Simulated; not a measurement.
Species: Hs13+. Configuration: [Hg] 5f10 6p5 (not the ground configuration).

Method: Dirac Kohn-Sham, PBE, spin-unpolarised, spherical densities, point nucleus; open shells fill j = l - 1/2 first; computed with a radial shooting solver on a logarithmic mesh with Libxc functionals.

Energy parts (hartree):
total: -42914.0152
kinetic: 59970.2546
electron-nucleus: -116854.5990
Hartree: 14615.1210
exchange-correlation: -644.7917

Orbitals (lengths in bohr, moments of r in powers of bohr; <r^-3> diverges for s and p1/2):
orbital  occ.  eigenvalue (hartree)      <r>      <r^2>  <r^-3>  <1/r>
1s1/2       2             -6421.594  0.01044  0.0001582       -  173.9
2s1/2       2             -1289.054  0.04296   0.002267       -  45.85
2p1/2       2             -1247.539  0.03382   0.001494       -  45.50
2p3/2       4             -921.7013  0.04655   0.002648   64330  27.52
3s1/2       2             -348.0454   0.1134    0.01492       -  16.13
3p1/2       2             -329.6005   0.1055    0.01317       -  15.95
3p3/2       4             -251.4275   0.1282    0.01917   17180  11.16
3d3/2       4             -224.9838   0.1095    0.01409    3103  11.06
3d5/2       6             -211.0895   0.1158    0.01562    2132  10.30
4s1/2       2             -103.5449   0.2438    0.06733       -  6.863
4p1/2       2             -94.95193   0.2402    0.06594       -  6.720
4p3/2       4             -72.98616   0.2821    0.09044    4950  5.089
4d3/2       4             -60.27695   0.2739    0.08645   868.9  4.921
4d5/2       6             -56.61082   0.2853    0.09352   576.6  4.651
4f5/2       6             -39.90703   0.2651    0.08123   154.9  4.432
4f7/2       8             -38.84403   0.2704    0.08436   141.3  4.332
5s1/2       2             -32.23182   0.4848     0.2631       -  3.159
5p1/2       2             -28.53350   0.4953     0.2757       -  3.036
5p3/2       4             -22.35625   0.5767     0.3730    1392  2.413
5d3/2       4             -17.11872   0.6116     0.4231   220.3  2.217
5d5/2       6             -16.20833   0.6356     0.4566   143.9  2.110
5f5/2       6             -10.03098   0.7293     0.6116   29.17  1.771
5f7/2       4              -9.83646   0.7427     0.6338   26.35  1.734
6s1/2       2             -11.78051   0.9572      1.016       -  1.471
6p1/2       2             -10.40567    1.010      1.133       -  1.377
6p3/2       3              -8.84624    1.163      1.500   354.9  1.143

The highest occupied level is 6p3/2 at -240.72 eV. Summed over all electrons, <r^2> = 25.00 bohr^2, which gives a Langevin (diamagnetic) susceptibility term of -19.8 x 10^-6 cm^3/mol.

Run time: the calculation behind this needed 0.24 s of wall time on one thread (processor not recorded).
